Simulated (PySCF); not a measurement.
Simulated characterisation data

No solvent model, one averaged value for each set of equivalent atoms, no relativistic terms, a single conformation. B3LYP/pcJ-1 coupling constants; GFN2-xTB geometry; GIAO PBE0/pcSseg-1 shieldings; PySCF.

δ = σ(ref) − σ, references computed at the same level: 1H (σref 31.72), 13C (σref 186.93) vs TMS. Multiplet labels drop J under 1 Hz and among equivalent protons, and merge close values. Unscaled 3J(H,H) run several per cent high. Splittings of carbon signals by F and P are missing where no couplings were computed. Where no couplings were computed, multiplicities follow the n + 1 count of equivalent neighbours, and m marks all less simple cases (inequivalent or close neighbours, rings, F or P nearby). Shifts are as computed. Against solution values, carbons near 30 ppm lie about +3 ppm off and those near 130 ppm about +5 ppm. Of 1211 compounds with measured shifts, 218 miss one by over three times the rms of a fit or turn the order of signals round; such compounds aren't used in these exercises. OH and NH positions are gas-phase values without hydrogen bonding to other molecules.

Compound 1 (CHNO). 1H NMR (500 MHz, computed): δ 2.28 (br s, 1H). 13C{1H} NMR (computed): δ 127.8. Structure: `N=C=O`.

Compound 2 (C6H12O2Si). 1H NMR (500 MHz, computed): δ 7.37 (m, 1H), 6.70 (d, 1H), 5.02 (m, 1H), 3.99 (s, 3H), 0.15 (d, 6H). 13C{1H} NMR (computed): δ 176.7 (C), 169.2 (CH), 140.4 (CH), 54.1 (CH3), -1.5 (CH3). Structure: `COC(=O)/C=C\[SiH](C)C`.

Compound 3 (C6H12O2Si). 1H NMR (500 MHz, computed): δ 4.51 (m, 1H), 4.42 (m, 1H), 4.40 (m, 1H), 4.08 (m, 1H), 3.94 (m, 1H), 3.42 (m, 1H), 2.67 (m, 1H), 2.10 (s, 3H), 1.14 (m, 1H), 0.60 (m, 1H). 13C{1H} NMR (computed): δ 211.6, 72.4, 70.5, 44.2, 32.5, 11.2. Structure: `InChI=1S/C6H12O2Si/c1-5(7)6-4-8-2-3-9-6/h6H,2-4,9H2,1H3/t6-/m0/s1`.

Compound 4 (C7H5F3NP). 1H NMR (500 MHz, computed): δ 9.01 (d, 1H), 8.92 (m, 1H), 8.46 (m, 1H), 7.87 (m, 1H), 7.48 (m, 1H). 13C{1H} NMR (computed): δ 196.0 (CH), 156.1 (CH), 154.9 (CH), 145.1 (C), 142.6 (CH), 133.4 (C), 128.3 (CH). Structure: `P(=C\C(F)(F)F)/C1=CC=CN=C1`.

Wall times: B3LYP/pcJ-1 indirect spin-spin coupling (4 atoms), 2.3 s; PBE0/pcSseg-1 NMR shielding (4 runs, 4 to 21 atoms), 2.7 s to 2.4 min each. They ran on one thread of Intel Xeon at 2.5 GHz (where recorded). The times give a sense of scale, and aren't a controlled comparison. Some hosts were shared with other jobs, which can slow a run.
